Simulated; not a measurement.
`[OH][V]([OH])(=[S])[Cl]`. The species carries charge 0 and has multiplicity 1.

```xyz
7

O    -0.8121    0.3291   -1.3894
V     0.1190    0.2001    0.0762
O    -0.7958   -0.6894    1.2610
S     1.8442   -0.7268   -0.2907
Cl    0.5534    2.1699    0.8303
H    -0.4667    0.1357   -2.2658
H    -0.4420   -1.4186    1.7784
```

(1) What are the harmonic wavenumbers in cm⁻¹ at PBE0-D4/def2-TZVP (finite differences of forces, unscaled)? (An estimate is asked.)

(2) Is this a minimum?

(3) Give the ideal-gas thermochemistry at 298.15 K and 1 bar (rigid rotor, harmonic oscillator; point group Cs, symmetry number 1).

## Answers

(1) Computed: 166, 171, 218, 225, 252, 343, 358, 468, 600, 605, 675, 784, 827, 3881, 3885.

(2) Yes, all 15 modes are real.

(3) Zero-point energy 80.5 kJ/mol; H(298) − E = 101.8 kJ/mol; entropy 352.7 J/(mol·K), of which translation 171.6, rotation 117.4, vibration 63.7; G(298) − E = -3.4 kJ/mol.

Wall times of runs on this molecule (7 atoms): PBE0-D4/def2-TZVP relaxation, 24 s; PBE0-D4/def2-TZVP vibrational analysis, 88 s. They ran on 4 threads (processor not recorded). The program was a development build.
